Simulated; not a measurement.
Q: All-electron atom: Pa I in [Rn] 5f2 6d1 7s2 (the NIST ground configuration). Method: scalar-relativistic Kohn-Sham, SCAN, spin-polarised, spherical densities, finite nucleus; open shells are filled with parallel spins first (spin-orbit coupling, left out, can overturn this in heavy ions); meta-GGA in the generalised Kohn-Sham scheme; Fermi nuclear charge, rms radius 5.6995 fm; computed with a radial shooting solver on a logarithmic mesh with Libxc functionals. Some entries of the table are withheld. Estimate them.

| orbital | occ. | eigenvalue (Ry) | <r^2> (bohr^2) |
|---|---|---|---|
| 1s up | 1 | -8306.242 | 0.0002701 |
| 1s down | 1 | -8306.242 | 0.0002701 |
| 2s up | 1 | -1549.255 | 0.004038 |
| 2s down | 1 | -1549.254 | 0.004038 |
| 2p up | 3 | -1292.303 | 0.003591 |
| 2p down | 3 | -1292.302 | 0.003591 |
| 3s up | 1 | -390.8142 | 0.02584 |
| 3s down | 1 | -390.8036 | 0.02584 |
| 3p up | 3 | -318.9611 | 0.02761 |
| 3p down | 3 | -318.9492 | 0.02761 |
| 3d up | 5 | -255.2224 | 0.02302 |
| 3d down | 5 | -255.2119 | 0.02302 |
| 4s up | 1 | -99.42978 | 0.1197 |
| 4s down | 1 | -99.41996 | 0.1197 |
| 4p up | 3 | -75.85298 | 0.1392 |
| 4p down | 3 | -75.84367 | 0.1392 |
| 4d up | 5 | -51.60167 | 0.1526 |
| 4d down | 5 | -51.59033 | 0.1525 |
| 4f up | 7 | -25.86079 | 0.1540 |
| 4f down | 7 | -25.84362 | 0.1539 |
| 5s up | 1 | -21.92668 | 0.5216 |
| 5s down | 1 | -21.89904 | 0.5212 |
| 5p up | 3 | -14.72084 | 0.6621 |
| 5p down | 3 | -14.67835 | 0.6609 |
| 5d up | 5 | -6.96712 | 0.9346 |
| 5d down | 5 | -6.89202 | 0.9333 |
| 6s up | 1 | (1) | 2.556 |
| 6s down | 1 | (2) | 2.587 |
| 6p up | 3 | -1.69147 | 3.999 |
| 6p down | 3 | -1.64411 | 3.908 |
| 7s up | 1 | -0.36096 | 17.49 |
| 7s down | 1 | -0.27948 | 21.77 |
| 6d up | 1 | -0.20885 | 12.03 |
| 5f up | 2 | -0.19982 | 3.283 |

A: 
(1) 6s up eigenvalue (Ry): -3.40586
(2) 6s down eigenvalue (Ry): -3.37124

Cost: the run behind this needed 1.4 s on one thread (processor not recorded).
